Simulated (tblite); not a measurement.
Computed values, GFN2-xTB/tblite, gas phase, harmonic and unscaled. This tight-binding method is rough: wavenumbers can miss measured ones by several per cent, in bad cases by 10 to 20. Modes of hydrogen on silicon can be 10 to 20 % off. One conformer each. Thermal functions are those of the rigid rotor and harmonic oscillator, without mixing of conformers.

Question: Order these by their heat capacity Cp at 200 K, highest first (J/(mol K)).
A. `CC1(C)C[Si@@H]([SiH3])[SiH2]1`
B. `CCCC(C)(C)C(=O)F`
C. `CCC(=O)[C@@H](C)COC`
D. `[Si@H]1(C=CO[C@H]1C(F)F)C`
E. `FC[C@@H]1C=C[Si@@H](CF)O1`
F. `Clc1cccc2cnoc12`

Answer: A (146.5), C (136.5), B (131.9), D (119.0), E (116.5), F (89.2).

```json
{"SMILES": "CC1(C)C[Si@@H]([SiH3])[SiH2]1", "atoms": "21", "mass (u)": "146.04", "symmetry number": "1", "modes under 300 cm⁻¹": "8", "ZPE (kJ/mol)": "414.1", "S translation (J/(mol K))": "162.7", "S rotation": "119.0", "S vibration": "97.9", "S": "379.6", "Cp": "146.5"}
{"SMILES": "CCC(=O)[C@@H](C)COC", "atoms": "23", "mass (u)": "130.10", "symmetry number": "1", "modes under 300 cm⁻¹": "11", "ZPE (kJ/mol)": "520.0", "S translation (J/(mol K))": "161.3", "S rotation": "118.8", "S vibration": "107.3", "S": "387.4", "Cp": "136.5"}
{"SMILES": "CCCC(C)(C)C(=O)F", "atoms": "22", "mass (u)": "132.10", "symmetry number": "1", "modes under 300 cm⁻¹": "9", "ZPE (kJ/mol)": "493.2", "S translation (J/(mol K))": "161.5", "S rotation": "117.6", "S vibration": "94.0", "S": "373.1", "Cp": "131.9"}
{"SMILES": "C[Si@@H]1C=CO[C@H]1C(F)F", "atoms": "17", "mass (u)": "150.03", "symmetry number": "1", "modes under 300 cm⁻¹": "7", "ZPE (kJ/mol)": "315.2", "S translation (J/(mol K))": "163.0", "S rotation": "118.3", "S vibration": "82.0", "S": "363.3", "Cp": "119.0"}
{"SMILES": "FC[C@@H]1C=C[Si@@H](CF)O1", "atoms": "17", "mass (u)": "150.03", "symmetry number": "1", "modes under 300 cm⁻¹": "7", "ZPE (kJ/mol)": "317.3", "S translation (J/(mol K))": "163.0", "S rotation": "119.2", "S vibration": "87.4", "S": "369.7", "Cp": "116.5"}
{"SMILES": "Clc1cccc2cnoc12", "atoms": "14", "mass (u)": "153.00", "symmetry number": "1", "modes under 300 cm⁻¹": "4", "ZPE (kJ/mol)": "243.7", "S translation (J/(mol K))": "163.3", "S rotation": "119.4", "S vibration": "34.4", "S": "317.1", "Cp": "89.2"}
```

Entropies and Cp are for 200 K and 1 bar.

Time and hardware: 5 of the runs behind this (GFN2-xTB harmonic vibrations; inputs of 17 to 23 atoms) took 0.5 to 2.5 s of wall time each (median 0.94 s), on one thread of various AMD EPYC and Arm Neoverse processors. The hosts were shared with other jobs, which can slow a run.
